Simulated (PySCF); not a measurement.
Gas-phase reaction: Si(OH)3OCH3 ⇌ SiO(OH)2 + CH3OH

Energies from PySCF, thermal terms from the rigid-rotor harmonic-oscillator model, ideal gas at 1 bar. † marks an energy on the PBE0/def2-TZVP geometry and frequencies; other levels use their own. CCSD(T) freezes the core. 6-31G* has spherical d functions here. All species are closed-shell singlets. B3LYP is the form with VWN-RPA correlation. Si(OH)3OCH3, SiO(OH)2: computed as isolated molecules; such fragments, hydroxides, amides, oligomers or adducts are transient or little studied in the gas. CCSD(T) isn't extrapolated to the basis-set limit.

```csv
level,"ΔH°(298 K), kJ"
B3LYP/def2-TZVP†,…
CCSD(T)/def2-SVP†,292
HF/6-31G*,317
PBE/def2-SVP,…
LDA/def2-TZVP†,…
ωB97X-V/def2-TZVP†,300
```

Task: Fill in the missing entries.

Result: 
- B3LYP/def2-TZVP†, ΔH°(298 K), kJ: 271
- PBE/def2-SVP, ΔH°(298 K), kJ: 273
- LDA/def2-TZVP†, ΔH°(298 K), kJ: 308
